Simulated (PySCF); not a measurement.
**Substituent effects on chemical shifts**

Parent skeleton `[SiH3:1][SiH2:2][SiH2:3][PH2:4]`; one hydrogen on atom 2 is replaced by X. Hydrogens on one atom are averaged.

Computational details: NMR shieldings at PBE0/pcSseg-1/GIAO, structure optimised with GFN2-xTB, in PySCF (one computed conformer, rapidly exchanging positions averaged, no solvent, no relativistic terms).

δ = σ(ref) − σ, references computed at the same level: ²⁹Si, ¹H vs TMS; H3PO4 for ³¹P.

Parent (X = H): Si1 -116.8, Si2 -128.3, Si3 -88.6, P4 -306.5, H(Si1) 3.55, H(Si2) 3.42, H(Si3) 4.25, H(P4) 1.09 ppm. Effects are Δδ = δ(X) − δ(H), positive for deshielding.

Task: Give Δδ (ppm) for X = SCH3, C2H5, NMe2, isopropenyl, tBu, CH2F, NHSiH3, cPr, N-pyrrolyl.

Result: 
```csv
X,SMILES,Si1,Si2,Si3,P4,H(Si1),H(Si2),H(Si3),H(P4)
SCH3,CS[Si@@H]([SiH3])[SiH2]P,+2.8,+79.1,+0.3,-6.8,+0.02,+1.51,+0.10,-0.05
C2H5,CC[Si@H]([SiH3])[SiH2]P,-0.8,+59.3,-3.9,-5.0,-0.08,+0.54,-0.04,-0.09
NMe2,CN(C)[Si@@H]([SiH3])[SiH2]P,-14.9,+100.4,-6.0,-12.7,-0.21,+1.87,-0.14,-0.45
isopropenyl,C=C(C)[Si@@H]([SiH3])[SiH2]P,+2.9,+56.1,-1.5,-5.4,+0.01,+0.81,-0.30,-0.19
tBu,CC(C)(C)[Si@@H]([SiH3])[SiH2]P,-2.7,+70.4,-4.2,+6.1,-0.10,+0.50,-0.13,+0.20
CH2F,FC[Si@H]([SiH3])[SiH2]P,+2.9,+44.1,-0.8,-4.8,+0.07,+0.47,-0.07,+0.27
NHSiH3,[SiH3]N[Si@@H]([SiH3])[SiH2]P,+1.0,+82.2,-7.1,-13.6,-0.07,+2.03,-0.30,-0.14
cPr,[SiH3][Si@H]([SiH2]P)C1CC1,-0.5,+73.8,-3.5,+1.4,-0.01,-0.17,-0.18,-0.33
N-pyrrolyl,[SiH3][Si@@H]([SiH2]P)n1cccc1,+4.0,+100.7,-1.5,+5.5,-0.05,+2.20,-0.12,+0.01
```

Task: Which position responds most, and to which substituents?

Result: Si2: from +44.1 ppm with CH2F to +100.7 ppm with N-pyrrolyl.

Experimental scales use liquid or dissolved standards, which lie at an offset from isolated H3PO4.

Timing: 10 timed runs behind this (PBE0/pcSseg-1 NMR shielding; inputs of 13 to 25 atoms) took 23 s to 2 min of wall time each (median 74 s), on one thread of Arm Neoverse N1. The hosts were shared with other jobs.
